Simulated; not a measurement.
Isolated molecules relaxed with PBE0-D4/def2-TZVP; ΔE leaves out vibrations. CBS: MP2 limit from def2 TZ/QZ plus the TZ coupled-cluster correction, frozen cores. This one scheme is used for every species. Functionals use def2-TZVPP. B3LYP here is the variant with VWN-RPA as its local correlation; programs differ in this. HSE06 is defined as in plane-wave codes. Each species was taken in one conformer, which may not be the lowest. Close contacts that the SMILES don't draw, and that count in the energies: S···Al 2.53 Å in `F[SiH]([AlH2])S`.

Consider the cleavage of the Si–B bond: `OB[SiH](F)[AlH2]` + H₂S → `F[SiH]([AlH2])S` + `BO`.

```tsv
level	ΔE (kcal/mol)	difference from CCSD(T)/CBS
LDA (SPW92)	-24.5	-2.1
PBE-D4	-23.1	-0.7
revPBE-D4	-22.9	-0.5
BLYP-D4	-21.8	0.6
r2SCAN-D4	-24.2	-1.8
PBE0-D4	-22.8	-0.4
B3LYP-D4	-21.7	0.7
r2SCANh-D4	-24.1	-1.7
r2SCAN0-D4	-24.0	-1.6
HSE06-D4	-22.9	-0.5
BHLYP-D4	-21.6	0.8
CAM-B3LYP-D4	-21.1	1.3
ωB97M-V	-24.4	-2.0
B2PLYP	-22.1	0.3
PBE-QIDH	-23.5	-1.1
PBE	-22.4	0.0
revPBE	-21.3	1.1
BLYP	-20.4	2.0
r2SCAN	-24.2	-1.8
PBE0	-22.4	0.0
B3LYP	-20.7	1.7
r2SCANh	-24.1	-1.7
r2SCAN0	-23.9	-1.5
HSE06	-22.4	0.0
BHLYP	-20.5	1.9
CAM-B3LYP	-20.6	1.8
RPA@PBE/def2-TZVPP	-21.2	1.2
HF/def2-SVP	-16.8	5.6
MP2/def2-SVP	-22.5	-0.1
CCSD/def2-SVP	-19.5	2.9
CCSD(T)/def2-SVP	-20.3	2.1
HF/def2-TZVPP	-18.0	4.4
MP2/def2-TZVPP	-24.8	-2.4
SCS-MP2/def2-TZVPP	-23.0	-0.6
CCSD(T)/def2-TZVPP	-21.8	0.6
HF/def2-QZVPP	-18.0	4.4
MP2/def2-QZVPP	-25.1	-2.7
SCS-MP2/def2-QZVPP	-23.3	-0.9
HF/CBS(def2)	-17.9	4.5
CCSD/CBS(def2)	-21.3	1.1
CCSD(T)/CBS	-22.4	0
```

Largest T1 diagnostic among the species: 0.014.

In def2-TZVPP, CCSD(T) changes the Hartree–Fock value by −3.8 kcal/mol (the triples alone add −1.2 kcal/mol) and MP2 changes it by −6.8 kcal/mol. Leaving LDA and LC-ωPBE aside and taking each functional with its dispersion term where it has one, the values spread over 3.3 kcal/mol, from ωB97M-V to CAM-B3LYP-D4. LDA lies −2.1 kcal/mol from PBE without D4. At CCSD(T), def2-SVP lies +2.1 kcal/mol from the extrapolated value and def2-TZVPP +0.6 kcal/mol.

CCSD(T)/CBS has its own doubt, a few kJ/mol and more with outer-core shells, so smaller differences from it don't rank the levels.

Wall times of runs on species here (3 to 10 atoms): HSE06-D4/def2-TZVPP single point, 0.86 s on 2 threads; PBE-D4/def2-TZVPP single point (4 runs), 0.2 to 3.1 s each on 2 to 4 threads; r2SCAN-D4/def2-TZVPP single point (4 runs), 0.45 to 6 s each on 2 to 4 threads; LC-wPBE/def2-TZVPP single point (2 runs), 2.9 to 4 s each on 2 to 4 threads; PBE0-D4/def2-TZVP relaxation (4 runs), 0.6 to 60 s each on 2 to 4 threads; PBE0-D4/def2-TZVP vibrational analysis (4 runs), 2.9 s to 2.5 min each on 2 to 4 threads. They ran on Arm Neoverse V2 or virtual AMD Turin (where recorded). Some hosts were shared, so the times are rough. The program was a development build.
